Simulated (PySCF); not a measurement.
Species: CH₉NO₃SSi₃.
Geometry (PBE0-D3(BJ)/def2-SVP, Å), atoms numbered from 1 in this order:
```
atom  x, y, z in Å
C1     3.6079   -0.1450   -0.1364
S2     2.2492   -0.7786    0.9049
Si3    0.7017   -0.7574   -0.5467
O4     0.4171    0.7859   -1.0995
Si5   -0.7024    1.9248   -0.6240
O6    -1.8439    1.1431    0.2978
Si7   -2.0919   -0.4877    0.5074
N8    -3.1978   -1.0084   -0.6933
O9    -0.6588   -1.2894    0.2317
H10    3.3798    0.8589   -0.5194
H11    4.4965   -0.0890    0.5058
H12    3.8232   -0.8244   -0.9736
H13    1.0334   -1.5934   -1.7255
H14   -1.3240    2.5113   -1.8396
H15   -0.0474    2.9717    0.2022
H16   -2.4687   -0.7046    1.9232
H17   -3.3114   -1.9997   -0.8735
H18   -4.0724   -0.5112   -0.8199
```

Computed with PySCF at PBE0/pcSseg-1, non-relativistic, on one gas-phase PBE0-D3(BJ)/def2-SVP geometry that isn't relaxed in the solvent. The solvent is an IEF-PCM continuum (cavity from Bondi-type radii × 1.2). Only the electrostatic response of the medium enters.

```csv
run,E − E(gas) (kJ/mol),HOMO (eV),HOMO–LUMO gap (eV),dipole (D)
gas,0.00,-7.05,7.32,1.80
P,-28.15,-7.24,7.48,2.30
Q,-27.30,-7.23,7.48,2.29
```

**Question.** The runs were made in methanol and water. Which run belongs to which solvent?

**Answer.** P = water, Q = methanol. The dielectric constants are 32.61 (methanol), 78.36 (water), and the energy falls further as ε rises. In this model the ground state sees the solvent through ε alone.

**Question.** How constant is the ratio of the lowering to (ε − 1)/(2ε + 1)?

**Answer.** 
| solvent | (ε − 1)/(2ε + 1) | E − E(gas) (kJ/mol) | ratio (kJ/mol) | polarisation term (kJ/mol) |
| --- | --- | --- | --- | --- |
| methanol | 0.477 | -27.30 | -57.2 | -30.50 |
| water | 0.490 | -28.15 | -57.4 | -31.56 |

The ratio changes by +0.3 % in size from methanol to water. The polarisation term is half the interaction of the solute with the induced surface charges.

On an Arm Neoverse N1 with one thread, shared host, this took 1.8 min wall, 81 s CPU. This is the whole shielding run at PBE0/pcSseg-1 in water, SCF included.
